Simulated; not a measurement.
Consider the substitution at a C–C bond: `BC(C)N=C=C` + `[OH][Ga]([OH])[OH]` → `C[O][Ga]([OH])[OH]` + `BCN=C=C`.

Computed with an electronic-structure code on PBE0-D4/def2-TZVP structures; ΔE is electronic, products minus reactants. CBS: MP2 limit from def2 TZ/QZ plus the TZ coupled-cluster correction, frozen cores. DFT in def2-TZVPP. B3LYP here is the variant with VWN-RPA as its local correlation; programs differ in this. For Ga outer-core shells are correlated without core-valence functions, which leaves a few kJ/mol of doubt a bond. Scalar relativity is left out up to krypton. Each species was taken in one conformer, which may not be the lowest.

Problem. Is it downhill or uphill in electronic energy at CCSD(T)/CBS, and by how much? (Estimate.)

Solution. Computed: Uphill: ΔE = +0.68 eV.

Problem. What do these levels give: B3LYP-D4, B3LYP, HF/def2-TZVPP, MP2/def2-TZVPP, SCS-MP2/def2-TZVPP, HF/CBS(def2)? (Best estimate.)

Solution. The program gave: B3LYP-D4 0.57, B3LYP 0.54, HF/def2-TZVPP 0.52, MP2/def2-TZVPP 0.74, SCS-MP2/def2-TZVPP 0.67, HF/CBS(def2) 0.51 eV.

Largest T1 diagnostic among the species: 0.014.

In def2-TZVPP, CCSD(T) changes the Hartree–Fock value by +0.14 eV (the triples alone add +0.02 eV) and MP2 changes it by +0.22 eV.

Wall-clock times of runs on species here (7 to 14 atoms): PBE0-D4/def2-TZVPP single point (4 runs), 2.3 to 4.5 s each on 2 to 4 threads; CCSD(T)/def2-TZVPP single point (4 runs), 3.6 s to 14 min each on 2 to 4 threads, plus one NVIDIA H100 GPU for 2 of the runs. They ran on AMD EPYC 7R13 or Arm Neoverse V2. The hosts and some GPUs were shared, so the times are rough. The program was a development build.
